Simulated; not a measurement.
Reactions of `OCB1[SiH2][SiH2]1`.

Computed with an electronic-structure code on PBE0-D4/def2-TZVP structures; ΔE is electronic, products minus reactants. CCSD(T)/CBS is the MP2 limit (def2-TZVPP, def2-QZVPP) plus CCSD(T) − MP2 in def2-TZVPP, frozen cores. This one scheme is used for every species, atoms too. Functionals use def2-TZVPP. No spin–orbit coupling; open shells (•) take unrestricted orbitals. Spin–orbit coupling would lower the free atoms: a little for B, C, O, Si. def2 core potentials past Kr. For Sb outer-core shells are correlated without core-valence functions, so the limit isn't a true one: a few kJ/mol of doubt a bond, and 10 to 20 or more in all where bonds break to atoms. One conformer a species, not always the lowest. Close contacts that the SMILES don't draw, and that count in the energies: S···B 2.15 Å in `CBCS`.

```csv
reaction,CCSD/CBS(def2) (eV),HF/CBS(def2) (eV),B2PLYP (eV),ωB97X-V (eV)
`OCB1[SiH2][SiH2]1` → B• + C• + 7 H• + O• + 2 Si•,40.41,29.62,40.56,41.31
`OCB1[SiH2][SiH2]1` → `B1C[SiH2][SiH2]O1`,-4.95,-5.48,-4.85,-4.92
`OCB1[SiH2][SiH2]1` → `OB1[SiH2]C1[SiH3]`,-2.49,-2.79,-2.44,-2.49
`OCB1[SiH2][SiH2]1` + H–F → `FB1[SiH2][SiH2]1` + CH₃OH,-0.97,-1.37,-1.06,-1.07
`OCB1[SiH2][SiH2]1` + CH₄ → `CB1[SiH2][SiH2]1` + CH₃OH,0.04,-0.01,0.05,0.08
`OCB1[SiH2][SiH2]1` + H₂ → `CB1[SiH2][SiH2]1` + H₂O,-1.31,-1.34,-1.25,-1.17
`OCB1[SiH2][SiH2]1` + `CBCS` → `SB1[SiH2][SiH2]1` + `CBCCO`,-0.95,-1.29,-0.91,-0.96
`OCB1[SiH2][SiH2]1` + H₂S → `SB1[SiH2][SiH2]1` + CH₃OH,-0.86,-0.97,-0.88,-0.88
`OCB1[SiH2][SiH2]1` + `[CH3][SbH][NH2]` → `CB1[SiH2][SiH2]1` + `[NH2][SbH][CH2]O`,0.11,0.13,0.11,0.13
```

Q: Give the CCSD(T)/CBS values in the same order. (An estimate is asked.)

A: Computed: 41.09, -4.82, -2.42, -0.91, 0.06, -1.27, -0.87, -0.85, 0.11 eV.

Largest T1 diagnostic: 0.018, for `SB1[SiH2][SiH2]1`.

Wall times of runs on species here (2 to 14 atoms): PBE0-D4/def2-TZVPP single point (16 runs), 0.05 to 6.5 s each; wB97X-V/def2-TZVPP single point (16 runs), 0.15 to 14 s each; PBE0-D4/def2-TZVP relaxation (16 runs), 0.15 to 70 s each; PBE0-D4/def2-TZVP vibrational analysis (13 runs), 0.15 s to 3.7 min each. They ran on 2 to 4 threads of various AMD EPYC, Arm Neoverse and Intel Xeon processors (where recorded). Some hosts were shared with other jobs. The program was a development build.
